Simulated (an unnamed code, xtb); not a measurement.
## Ligand exchange: C2H3N + C2H6OSi → C2H2O + C2H7NSi

Gas-phase species: C2H3N `C#CN`, singlet; C2H6OSi `C=C[SiH2]O`, singlet; C2H2O `C#CO`, singlet; C2H7NSi `C=C[SiH2]N`, singlet. The partners trade NH2 for OH: C–NH2 and Si–OH bonds give way to C–OH and Si–NH2.

Shapes, held fixed at every level: PBE0-D4/def2-TZVP. Flexible molecules stand in one conformer, not always the lowest. Programs: unnamed code, xtb 6.7.1. The zero-point and thermal change to 298 K, harmonic and unscaled (PBE0-D4/def2-TZVP), is -1.4 kJ/mol.

| level | kind | ΔH(298 K) (kJ/mol) | less CCSD(T)/CBS estimate |
| --- | --- | --- | --- |
| GFN1-xTB | semi-empirical | +112.9 | +31.8 |
| SPW92/def2-TZVPP | LDA | +74.5 | -6.6 |
| PBE-D4/def2-TZVPP | GGA | +75.1 | -6.0 |
| B3LYP-D4/def2-TZVPP | global hybrid | +80.1 | -1.0 |
| B2PLYP/def2-TZVPP | double hybrid | +82.3 | +1.2 |
| CCSD(T)/def2-SVP | coupled cluster or CI | +72.1 | -9.0 |
| CCSD(T)/def2-TZVPP | coupled cluster or CI | +79.8 | -1.3 |
| CCSD(T)/CBS estimate | coupled cluster or CI | +81.1 | 0.0 |

The highest level, CCSD(T)/CBS estimate, gives ΔH(298 K) = +81.1 kJ/mol; the levels span +72.1 to +112.9. The column of differences is taken from that level and isn't an error. No measured value is set beside it here. The CBS estimate extrapolates MP2 from def2-TZVPP and def2-QZVPP and adds CCSD(T) − MP2 in the triple-zeta set, cores frozen.
